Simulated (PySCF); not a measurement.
Computed with PBE0-D4/def2-TZVP // PBE0-D4/def2-SVP run with PySCF 2.14.0. Gas-phase values, no solvent. One relaxed conformer stands for a flexible species; it need not be the lowest. Excitations are Tamm–Dancoff values on a coarser integration grid. The basis has no diffuse functions, so Rydberg states are missing or too high.

Reference species (SMILES): `C[O][Ge]([SH])([SH])[O]C` (neutral, multiplicity 1).

| Item | Value |
|---|---|
| S1–T1 gap (TDA) | 0.50 eV |
| S1 excitation (TDA) | 5.75 eV |
| HOMO–LUMO gap | 7.23 eV |
| HOMO | -7.78 eV |

After one change: the S1–T1 gap (TDA) drops by 0.05 eV; the S1 excitation (TDA) rises by 1.14 eV; the HOMO–LUMO gap rises by 1.09 eV; the HOMO falls by 0.27 eV.

Q: What was changed between the two runs? The new species is one of these.
A. `[SH][Ge]([SH])([SH])[SH]`
B. `C[O][Ge]([SH])([O]C)[O]C`
C. `C[O][Ge]([O]C)([O]C)[O]C`
D. `C[O][Ge]([SH])([SH])[SH]`

A: C, `C[O][Ge]([O]C)([O]C)[O]C`
